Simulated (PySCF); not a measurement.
Species: C6H10GaNO.
Z-matrix (Å and degrees, PBE0-D3(BJ)/def2-SVP geometry), rows numbered from 1:
```
C 
O   1  1.4080
C   2  1.3304  1  119.30
C   3  1.4041  2  116.98  1   179.73
C   4  1.3803  3  118.96  2  -179.96
N   5  1.3412  4  122.67  3    -0.11
Ga  6  2.1131  5  120.79  4  -177.83
C   6  1.3337  5  118.65  4     0.30
C   8  1.3880  6  123.11  5    -0.29
H   1  1.1027  2  111.42  3    61.28
H   1  1.0962  2  106.40  3  -179.92
H   1  1.1027  2  111.41  3   -61.13
H   4  1.0904  3  119.64  2    -0.12
H   5  1.0932  4  121.33  3   179.56
H   7  1.5853  6  100.64  5    88.17
H   7  1.5868  6   98.43  5  -152.35
H   7  1.5859  6   98.76  5   -31.52
H   8  1.0936  6  116.00  5   179.37
H   9  1.0892  3  122.30  2     0.15
```

Level: PBE0/pcSseg-1 in PySCF, non-relativistic, on one gas-phase PBE0-D3(BJ)/def2-SVP geometry that isn't relaxed in the solvent. The solvent is an IEF-PCM continuum (cavity from Bondi-type radii × 1.2). Only the electrostatic response of the medium enters. Spin–orbit coupling is left out although an atom past zinc is present.

```tsv
run	E − E(gas) (kcal/mol)	HOMO (eV)	HOMO–LUMO gap (eV)	dipole (D)
gas	0.00	-7.05	5.58	8.37
P	-7.77	-7.49	6.29	9.69
Q	-8.83	-7.52	6.35	9.86
```

Question: The runs were made in chloroform and tetrahydrofuran. Which run belongs to which solvent?

Answer: P = chloroform, Q = tetrahydrofuran. The dielectric constants are 4.711 (chloroform), 7.426 (tetrahydrofuran), and the energy falls further as ε rises. In this model the ground state sees the solvent through ε alone.

Question: How constant is the ratio of the lowering to (ε − 1)/(2ε + 1)?

Answer: 
```json
{"solvent": "chloroform", "(ε − 1)/(2ε + 1)": "0.356", "E − E(gas) (kcal/mol)": "-7.77", "ratio (kcal/mol)": "-21.8", "polarisation term (kcal/mol)": "-8.70"}
{"solvent": "tetrahydrofuran", "(ε − 1)/(2ε + 1)": "0.405", "E − E(gas) (kcal/mol)": "-8.83", "ratio (kcal/mol)": "-21.8", "polarisation term (kcal/mol)": "-10.03"}
```

The ratio changes by -0.2 % in size from chloroform to tetrahydrofuran. The polarisation term is half the interaction of the solute with the induced surface charges.

Cost: 3 timed runs behind this (PBE0/pcSseg-1 NMR shielding; inputs of 19 atoms) took 45 to 51 s of wall time each, on one thread of Arm Neoverse V1. The hosts were shared with other jobs.
